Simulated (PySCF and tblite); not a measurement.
Results of a calculation; reference values are marked as such.
5 constitutional isomers of C₄H₇N₃O:

```json
{"isomer": "A", "SMILES": "[CH3:1][CH2:2][O:3][c:4]1[n:5][cH:6][nH:7][n:8]1"}
{"isomer": "B", "SMILES": "[CH3:1][n:2]1[cH:3][n:4][c:5]([CH2:6][OH:7])[n:8]1"}
{"isomer": "C", "SMILES": "[CH3:1][O:2][c:3]1[n:4][nH:5][cH:6][c:7]1[NH2:8]"}
{"isomer": "D", "SMILES": "[CH3:1][O:2][c:3]1[n:4][cH:5][n:6][n:7]1[CH3:8]"}
{"isomer": "E", "SMILES": "[CH3:1][C@H:2]([OH:3])[c:4]1[n:5][cH:6][nH:7][n:8]1"}
```

Protocol: conformer search, at most 4 conformers an isomer, GFN2-xTB geometries, energies CAM-B3LYP/pcSseg-1 (IEF-PCM, tetrahydrofuran) (D3(BJ) added where defined), weights at 298.15 K with GFN2-xTB thermal terms. Programs: PySCF with density fitting and tblite.

**Question.** Rank the isomers by free energy at 298.15 K.

**Answer.** 
```tsv
isomer	ΔG (kcal/mol)	ΔE, lowest conformer	conformers	largest weight %	rms dipole (D)
E	0.0	0.0	2	71	5.16
B	3.2	4.9	2	59	6.05
A	4.5	4.6	4	53	3.90
D	7.2	8.0	1	100	3.24
C	18.1	18.9	1	100	2.35
```

ΔG is for one enantiomer.

At least one structure keeps an imaginary mode at the tight-binding level. The search found a single conformer for at least one isomer; other rotamers may be missing.

Timing: the calculation behind this (15 atoms in its input) took 7.6 min (wall time) on one thread of AMD EPYC 7B13, with a peak memory of 1.1 GiB. The host was shared, so the time is rough.
